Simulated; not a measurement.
cis-NiCl2(SeMe2)2 (C4H12Cl2NiSe2). Charge 0, multiplicity 1. Geometry PBE-D4/def2-SVP, basis def2-TZVP.

```csv
run,HOMO (eV),LUMO (eV)
A,-5.09,-3.61
B,-4.89,-3.35
C,-6.64,-2.19
D,-5.17,-3.28
```

Single mean-field runs in def2-TZVP are fitted with def2-universal-jkfit. The order of the spin states hangs on the level: the triplet lies 0.82 eV below the singlet at PBE0-D4/def2-TZVP, but 0.37 eV above it at LDA (SPW92)/def2-TZVP.

Q: The runs used LDA (SPW92), PBE, PBE0, r2SCAN. Estimate which is which.

A: A LDA (SPW92) (0 % exact exchange); B PBE (0 % exact exchange); C PBE0 (25 % exact exchange); D r2SCAN (0 % exact exchange). Exact exchange lowers occupied and raises empty levels; among semilocal functionals meta-GGAs tend to open the gap a little, and such runs are hard to tell apart. The gap grows from 1.48 eV (LDA (SPW92)) to 4.45 eV (PBE0). The restricted singlet is unstable towards broken spin symmetry in Hartree–Fock (as tested in another run); at LDA (SPW92)/def2-TZVP, PBE-D4/def2-TZVP, PBE0-D4/def2-TZVP, r2SCAN-D4/def2-TZVP this wasn't settled.

Timing: 4 timed runs behind this (inputs of 21 atoms) took 2.1 to 3.7 s of wall time each, on one NVIDIA H100 GPU, with 2 threads of AMD EPYC 7R13. The hosts and some GPUs were shared, so the times are rough. The program was a development build.
